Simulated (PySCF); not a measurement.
## How methods differ on the excitation energy of Rn

Rn [Rn] (1S) → Rn [Xe] 4f14 5d10 6s1 6p6 7p1 (3P), as a difference of total energies. Computed with PySCF 2.14 in aug-cc-pwCVTZ-PP with ECP60MDF, with a scalar-relativistic core potential. Correlated levels: valence: 5s2 5p6 5d10 frozen; valence and next inner shell: nothing frozen outside the core potential. The calculations carry no spin-orbit coupling.

| method | excitation energy (eV) |
| --- | --- |
| UHF | 26.471 |
| LDA | 24.551 |
| PBE | 24.168 |
| PBE0 | 24.976 |
| r2SCAN | 24.788 |
| TPSSh | 24.663 |
| BLYP | 24.126 |
| B97-3 | 25.089 |
| BHandHLYP | 25.711 |
| MP2 (valence) | 25.208 |
| SCS-MP2 (valence) | 24.973 |
| MP2 (valence and next inner shell) | 24.595 |
| SCS-MP2 (valence and next inner shell) | 24.405 |

Q: How much does correlation contribute at MP2 (valence and next inner shell)?

A: 24.595 − (26.471) = -1.876 eV, measured against UHF.

The upper state lies above the first ionisation limit, where it may autoionise and the basis confines it. A Rydberg-like electron needs more diffuse functions than a valence basis has.

The promoted electron is Rydberg-like, and one or two diffuse shells describe it only roughly, which tends to raise the upper state.
